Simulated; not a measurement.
The molybdenum ion Mo3+, configuration [Ar] 3d10 4s1 4p6 4d(3/2: 4, 5/2: 0) (not the ground configuration). Calculated with a radial shooting solver on a logarithmic mesh with Libxc functionals: Dirac Kohn-Sham, PBE, spin-unpolarised, spherical densities, finite nucleus; Fermi nuclear charge, rms radius 4.4091 fm.

Normalised radial functions P(r) = r R(r) (large component), r in bohr:

r	3d5/2	4s1/2
0.002048	0.0000	0.0660
0.002666	0.0000	0.0825
0.003472	0.0001	0.1023
0.004557	0.0002	0.1262
0.005934	0.0003	0.1522
0.007788	0.0007	0.1805
0.01014	0.0016	0.2067
0.01321	0.0033	0.2270
0.01733	0.0070	0.2341
0.02257	0.0144	0.2177
0.02939	0.0290	0.1671
0.03858	0.0579	0.0702
0.05023	0.1098	-0.0665
0.06541	0.2000	-0.2245
0.08585	0.3519	-0.3576
0.1118	0.5716	-0.3829
0.1467	0.8694	-0.2314
0.1911	1.1888	0.0851
0.2488	1.4559	0.4410
0.3266	1.5649	0.6068
0.4252	1.4360	0.3807
0.5537	1.1011	-0.1884
0.7268	0.6701	-0.8181
0.9464	0.3196	-1.1123
1.232	0.1111	-0.9686
1.617	0.0246	-0.5688
2.106	0.0034	-0.2299
2.765	0.0002	-0.0570
3.6	0.0000	-0.0085
4.687	0.0000	-0.0006

3d5/2: eigenvalue -256.27 eV, 0 radial nodes, <r> = 0.416 bohr, 90 % of the charge inside 0.665 bohr. 4s1/2: eigenvalue -98.544 eV, 3 radial nodes at r = 0.0446, 0.180, 0.512 bohr, <r> = 1.09 bohr, 90 % of the charge inside 1.58 bohr.

Run time: the run behind this took 0.15 s on one thread (processor not recorded).
